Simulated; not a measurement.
Neutral technetium, 43 electrons, occupied as [Ar] 3d10 4s2 4p5 4d5 5s2 6s1 (not the ground configuration). All-electron calculation, Dirac Kohn-Sham, BP86, spin-unpolarised, spherical densities, point nucleus; open shells fill j = l - 1/2 first. Program: a radial shooting solver on a logarithmic mesh with Libxc functionals.

Radial electron density D(r) = 4 pi r^2 rho(r):

| r (bohr) | D(r) (e/bohr) |
|---|---|
| 0.001888 | 2.815 |
| 0.002216 | 3.708 |
| 0.002579 | 4.797 |
| 0.003027 | 6.254 |
| 0.003552 | 8.099 |
| 0.004168 | 10.41 |
| 0.004892 | 13.25 |
| 0.00574 | 16.69 |
| 0.006736 | 20.77 |
| 0.007905 | 25.45 |
| 0.009277 | 30.67 |
| 0.0108 | 35.95 |
| 0.01267 | 41.54 |
| 0.01487 | 46.76 |
| 0.01745 | 51.07 |
| 0.02048 | 53.95 |
| 0.02404 | 54.99 |
| 0.02821 | 54.09 |
| 0.0331 | 51.69 |
| 0.03884 | 48.75 |
| 0.04522 | 46.79 |
| 0.05307 | 47.01 |
| 0.06227 | 50.39 |
| 0.07308 | 56.45 |
| 0.08576 | 63.12 |
| 0.1006 | 67.32 |
| 0.1181 | 66.42 |
| 0.1386 | 60.11 |
| 0.1626 | 51.15 |
| 0.1893 | 44.52 |
| 0.2222 | 43.05 |
| 0.2607 | 46.91 |
| 0.306 | 51.48 |
| 0.3591 | 51.07 |
| 0.4214 | 43.37 |
| 0.4945 | 31.21 |
| 0.5803 | 20.07 |
| 0.681 | 13.77 |
| 0.7928 | 12.16 |
| 0.9303 | 12.32 |
| 1.092 | 11.69 |
| 1.281 | 9.571 |
| 1.503 | 6.836 |
| 1.764 | 4.526 |
| 2.07 | 2.994 |
| 2.43 | 2.036 |
| 2.851 | 1.357 |
| 3.319 | 0.8448 |
| 3.895 | 0.4494 |
| 4.571 | 0.2271 |
| 5.364 | 0.1519 |
| 6.295 | 0.1550 |
| 7.387 | 0.1679 |
| 8.669 | 0.1498 |
| 10.17 | 0.1022 |
| 11.94 | 0.05110 |
| 13.9 | 0.01909 |
| 16.31 | 0.004702 |
| 19.14 | 0.0008013 |

D(r) has 5 maxima, at r = 0.0242, 0.106, 0.329, 0.938, 7.39 bohr, and minima at 0.0486, 0.213, 0.812, 5.67 bohr, inside which lie 2.06, 11.15, 29.40, 42.10 electrons.

The run behind this needed 0.1 s (wall time) on one thread (processor not recorded).
